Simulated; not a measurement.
All-electron atom: Cf III in [Hg] 5f10 6p5 7s1 (not the ground configuration). Method: Dirac Kohn-Sham, RPBE, spin-unpolarised, spherical densities, finite nucleus; open shells fill j = l - 1/2 first; Fermi nuclear charge, rms radius 5.84 fm (estimated from 0.836 A^(1/3) + 0.57 fm); computed with a radial shooting solver on a logarithmic mesh with Libxc functionals.

Normalised radial functions P(r) = r R(r) (large component), r in bohr:

r	6s1/2
0.00132	0.0969
0.001804	0.1131
0.002464	0.1285
0.003394	0.1404
0.004637	0.1438
0.006334	0.1328
0.008654	0.0997
0.01192	0.0366
0.01628	-0.0521
0.02224	-0.1489
0.03063	-0.2107
0.04185	-0.1714
0.05717	-0.0004
0.0781	0.2237
0.1076	0.2817
0.1469	0.0042
0.2007	-0.3665
0.2742	-0.2818
0.3777	0.3227
0.5159	0.5718
0.7048	-0.0602
0.9629	-0.8778
1.326	-1.0222
1.812	-0.6046
2.475	-0.2014
3.408	-0.0335
4.656	-0.0026
6.361	-0.0001
8.69	0.0000

6s1/2: eigenvalue -73.901 eV, 5 radial nodes at r = 0.0137, 0.0572, 0.147, 0.323, 0.690 bohr, <r> = 1.30 bohr, 90 % of the charge inside 1.85 bohr.

Timing: the run behind this took 0.29 s (wall time) on one thread (processor not recorded).
